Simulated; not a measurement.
A nudged elastic band was laid between two geometries of AlF2HO + H2 (7 atoms, charge 0, multiplicity 1).

These are results of an electronic-structure code, RKS revPBE-D4/cc-pVDZ, not measurements.

| Property | Result |
| --- | --- |
| movable images | 5 |
| climbing image | yes |
| spring | 5.0 eV/Å² |
| optimiser | quadratic models (default) |
| start path | through a guess of the saddle point |
| force threshold | 0.05 eV/Å |
| iteration limit | 60 |
| end points | relaxed |

Initial state:

```xyz
7
Properties=species:S:1:pos:R:3
Al -0.036 -0.102 0.265
O -0.035 -0.594 1.935
H -0.909 -0.738 2.341
F 1.439 -0.046 -0.577
F -1.485 0.109 -0.606
H 0.139 2.228 0.466
H 0.125 1.990 1.202
```

Final state:

```xyz
7
Properties=species:S:1:pos:R:3
Al 0.074 0.558 -0.132
O -0.004 0.133 1.876
H -0.842 -0.372 1.975
F 1.433 -0.353 -0.639
F -1.465 -0.196 -0.354
H 0.156 2.149 -0.140
H -0.113 0.928 2.439
```

Question: What changes between the two ends?

Answer: Bonds broken: H6–H7. Bonds formed: Al1–H6, O2–H7. AlF2HO + H2 becomes AlF2H3O.

Question: What energy profile does the band end with?

Answer: The run converged. The highest image is number 3 of 0 to 6, 16.8 kcal/mol above the first end and 18.3 kcal/mol above the last; the last end lies 1.5 kcal/mol below the first. A vibrational analysis at the climbing image gives one clearly imaginary mode, 1018i cm⁻¹: a first-order saddle point. The orbitals stay closed-shell, which can raise the energy where a bond breaks towards radicals; this wasn't checked here.

```json
{"image": "0", "path coordinate (Å)": "0.00", "energy (kcal/mol)": "0.0", "H6–H7 (Å)": "0.77", "Al1–H6 (Å)": "2.35", "O2–H7 (Å)": "2.69"}
{"image": "1", "path coordinate (Å)": "0.47", "energy (kcal/mol)": "0.9", "H6–H7 (Å)": "0.78", "Al1–H6 (Å)": "2.32", "O2–H7 (Å)": "2.30"}
{"image": "2", "path coordinate (Å)": "0.94", "energy (kcal/mol)": "6.9", "H6–H7 (Å)": "0.81", "Al1–H6 (Å)": "2.05", "O2–H7 (Å)": "1.80"}
{"image": "3", "path coordinate (Å)": "1.40", "energy (kcal/mol)": "16.8", "H6–H7 (Å)": "1.05", "Al1–H6 (Å)": "1.78", "O2–H7 (Å)": "1.29"}
{"image": "4", "path coordinate (Å)": "1.91", "energy (kcal/mol)": "5.7", "H6–H7 (Å)": "1.65", "Al1–H6 (Å)": "1.64", "O2–H7 (Å)": "1.01"}
{"image": "5", "path coordinate (Å)": "2.42", "energy (kcal/mol)": "0.1", "H6–H7 (Å)": "2.28", "Al1–H6 (Å)": "1.60", "O2–H7 (Å)": "0.98"}
{"image": "6", "path coordinate (Å)": "2.93", "energy (kcal/mol)": "-1.5", "H6–H7 (Å)": "2.87", "Al1–H6 (Å)": "1.59", "O2–H7 (Å)": "0.98"}
```

Question: What is the geometry of the highest image?

Answer: 
```xyz
7
Properties=species:S:1:pos:R:3:forces:R:3
Al 0.026 0.259 0.023 -0.01 0.01 0.01
O 0.010 -0.030 1.882 -0.01 -0.01 -0.02
H -0.841 -0.330 2.269 0.01 0.01 0.02
F 1.482 -0.120 -0.768 -0.01 -0.01 -0.01
F -1.495 -0.042 -0.688 0.03 0.00 0.00
H 0.074 1.887 0.748 0.00 0.02 -0.01
H -0.018 1.223 1.559 0.00 -0.01 0.01
```

Question: What are the harmonic wavenumbers there?

Answer: 1018i, 163, 208, 295, 338, 527, 633, 728, 775, 898, 984, 1331, 1721, 1819, 3651 cm⁻¹.

The run took 83 s on 1 thread of Arm Neoverse V2, on a shared host, peak memory 0.14 GiB.
